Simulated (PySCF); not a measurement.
C₂H₇FOSi (SMILES CCO[SiH2]F), singlet, geometry from GFN2-xTB; HF/6-31G, IEF-PCM(water) run with PySCF.

A correct input:

The PySCF input:
```python
from pyscf import gto, scf, solvent

mol = gto.M(
    atom='''
Si    1.215572    0.334333    0.492302
F     1.826041    0.543280   -0.985750
O    -0.371800    0.123291    0.403209
C    -1.172881   -0.818007   -0.264199
C    -2.637663   -0.449798   -0.088880
H     1.956239   -0.818092    0.981900
H     1.298760    1.588477    1.202474
H    -0.978952   -1.814568    0.150468
H    -0.908364   -0.832254   -1.327765
H    -2.822959    0.538921   -0.500100
H    -3.265340   -1.173134   -0.601912
H    -2.894096   -0.439029    0.967266
''',
    basis='6-31g',
    charge=0,
    spin=0,
    verbose=4,
)

mf = scf.RHF(mol)
mf = mf.PCM()
mf.with_solvent.method = 'IEF-PCM'
mf.with_solvent.eps = 78.3553
mf.kernel()
```

It converges to -542.97186 Eh.

Edit:
```diff
 mf = scf.RHF(mol)
-mf = mf.PCM()
-mf.with_solvent.method = 'IEF-PCM'
-mf.with_solvent.eps = 78.3553
+mf.PCM()
 mf.kernel()
```

Task: What does the program do after this edit?

Result: mf.PCM() returns a new object, which wasn't kept. The run ends without an error, but with the wrong result: -542.96249 Eh against -542.97186 Eh for the correct input (5.88 kcal/mol).

Edit:
```diff
 mf = mf.PCM()
-mf.with_solvent.method = 'IEF-PCM'
+mf.with_solvent.method = 'IEFPCM-SMD'
 mf.with_solvent.eps = 78.3553
```

Task: What does the program do after this edit?

Result: The model's name is misspelt. The program stops before any SCF cycle: `RuntimeError: Unknown implicit solvent model: IEFPCM-SMD`.
